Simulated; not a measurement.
Results of a calculation; reference values are marked as such.
Ionisation ladder of samarium, from Sm XXIII to Sm XLIV. Each ion is in the ground configuration listed by NIST, and IE = E(next ion) - E(this ion). Code: a radial shooting solver on a logarithmic mesh with Libxc functionals. Model: Dirac Kohn-Sham, BLYP, spin-unpolarised, spherical densities, finite nucleus; open shells fill j = l - 1/2 first; Fermi nuclear charge, rms radius 5.0819 fm.

\begin{tabular}{lrrrrrr}
species & configuration & E (hartree) & IE, Delta-SCF (eV) & IE, NIST (eV) & kind & error (eV) \\ \hline
Sm XXIII & [Kr] 4d4 & -10230.1133 & 703.07 & 702 & theory & +1.1 \\
Sm XXIV & [Kr] 4d3 & -10204.2760 & 742.71 & 742 & theory & +0.7 \\
Sm XXV & [Kr] 4d2 & -10176.9818 & 782.96 & 782 & theory & +1.0 \\
Sm XXVI & [Kr] 4d1 & -10148.2084 & 823.81 & 822 & theory & +1.8 \\
Sm XXVII & [Kr] & -10117.9340 & 977.93 & 976 & theory & +1.9 \\
Sm XXVIII & [Ar] 3d10 4s2 4p5 & -10081.9959 & 1019.6 & 1016 & theory & +3.6 \\
Sm XXIX & [Ar] 3d10 4s2 4p4 & -10044.5280 & 1061.5 & 1060 & theory & +1.5 \\
Sm XXX & [Ar] 3d10 4s2 4p3 & -10005.5176 & 1103.8 & 1103 & theory & +0.8 \\
Sm XXXI & [Ar] 3d10 4s2 4p2 & -9964.9540 & 1185.4 & 1180 & theory & +5.4 \\
Sm XXXII & [Ar] 3d10 4s2 4p1 & -9921.3903 & 1229.6 & 1226 & theory & +3.6 \\
Sm XXXIII & [Ar] 3d10 4s2 & -9876.2016 & 1342.1 & 1332 & theory & +10.1 \\
Sm XXXIV & [Ar] 3d10 4s1 & -9826.8795 & 1386.5 & 1381.6 & semi-emp. & +4.9 \\
Sm XXXV & [Ar] 3d10 & -9775.9274 & 2371.3 & 2371 & theory & +0.3 \\
Sm XXXVI & [Ar] 3d9 & -9688.7851 & 2471.6 & 2466 & theory & +5.6 \\
Sm XXXVII & [Ar] 3d8 & -9597.9542 & 2573.5 & 2569 & theory & +4.5 \\
Sm XXXVIII & [Ar] 3d7 & -9503.3794 & 2676.9 & 2676 & theory & +0.9 \\
Sm XXXIX & [Ar] 3d6 & -9405.0064 & 2781.7 & 2782 & theory & -0.3 \\
Sm XL & [Ar] 3d5 & -9302.7814 & 2887.9 & 2887 & theory & +0.9 \\
Sm XLI & [Ar] 3d4 & -9196.6515 & 3029.1 & 3028 & theory & +1.1 \\
Sm XLII & [Ar] 3d3 & -9085.3325 & 3139.8 & 3137 & theory & +2.8 \\
Sm XLIII & [Ar] 3d2 & -8969.9478 & 3251.8 & 3253 & theory & -1.2 \\
Sm XLIV & [Ar] 3d1 & -8850.4462 & 3365.2 & 3363 & theory & +2.2 \\
\end{tabular}

Reference values: NIST Atomic Spectra Database (exp. = measured, semi-emp. = semi-empirical, theory = theoretical value adopted there). The ionisation energy per charge of the ion left behind rises most, in proportion, at Sm XXXV ([Ar] 3d10), from 40.779 to 67.750 eV. Spin polarisation and multiplet splitting are left out, so open shells lie too high by an amount that depends on their filling.

Beside tabulated values, note that spin-unpolarised runs miss the spin-polarisation part of the exchange energy of open shells.

Time and hardware: 23 timed runs behind this took 0.07 to 0.12 s of wall time each (median 0.09 s), on one thread (processor not recorded).
